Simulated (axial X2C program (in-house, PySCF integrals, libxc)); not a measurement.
## What spin–orbit coupling does to NbAt⁻

All values were computed with an axial X2C code built on PySCF integrals. Spin-free means the one-electron spin-free X2C Hamiltonian; two-component (2c) means X2C with spin–orbit coupling and atomic mean-field two-electron Coulomb and Gaunt terms, so the difference of the two also holds small scalar two-electron terms. Basis: At dyall-av2z [11s13p10d5f], Nb dyall-av2z [10s11p8d2f] (cores contracted in-house); Gaussian nuclei, density fitting, unrestricted open shells. Masses: At 209.987 u, Nb 92.906 u.

Spin-free state: M_S = 5/2, Λ = 0 (beyond evenly filled blocks: σα, π+α, π-α, δ+α, δ-α); fragments At- + Nb.

```
level  Re (Å)  ωe (cm⁻¹)  De (eV)  μ (D)
 PBE0   2.944      130.0    1.352  -3.42
   HF   3.166      101.5    0.899  -3.52
  MP2   2.945      130.1    1.347    n/a
TPSSh   2.941      130.7    1.411  -3.50
 BLYP   2.971      124.1    1.284  -3.82
```

Correlated methods: 31 electrons correlated (number of frozen shells: At 5 s, 4 p, 2 d, 1 f; Nb 3 s, 2 p, 1 d), 211 virtual spin orbitals or spinors in MP2.

Dipoles are positive if Nb is the positive end and refer to the centre of mass.

Two-component determinant lowest at the distance of the search:

Ω = 5/2 (⟨Sz⟩ = 2.50, ⟨Lz⟩ = 0.00 at HF); fragments At- + Nb.

```csv
level,Re (Å),ωe (cm⁻¹),μ (D)
PBE0,2.960,126.0,-3.48
HF,3.187,97.8,-3.50
MP2,2.957,126.9,n/a
TPSSh,2.956,126.9,-3.63
BLYP,2.992,119.0,-3.96
```

**Question.** From the two tables, how do the constants change at the MP2 level (2c against spin-free)?

**Answer.** At the MP2 level Re goes up by 0.012 Å and ωe goes down by 3.2 cm⁻¹.

The state is one determinant whose occupation by symmetry is held fixed; it was picked as the lowest of a PBE0 search that is not exhaustive. Dissociation energies refer to the lowest single-determinant-based atoms at the same level and basis. De is not given where an atomic determinant may have missed its ground term or J level, or where the truncated virtual space spoils (T). Density functionals use the spin component along the axis (collinear). PBE0 can misorder states that lie within some tenths of an eV, so this need not be the ground state of the molecule. The nearest other spin-free determinant of the search, M_S = 5/2, Λ = 1, lies 0.27 eV up at the distance of the search. Without a current term, density functionals place determinants with orbital angular momentum somewhat too high. With several unpaired electrons one determinant need not be a pure state. The highest occupied level of some functionals is positive through self-interaction error; at Hartree–Fock it is bound. This is the top spin component of a Σ state; components of lower Ω are not single determinants and can lie lower. Hartree–Fock gets electron affinities wrong, so its lowest charge split need not be the true one.

Run times: 10 timed runs behind this (inputs of 2 atoms) took 6.5 to 35 s of wall time each (median 21 s), on one thread of Arm Neoverse N1. The hosts were shared, so the times are rough.
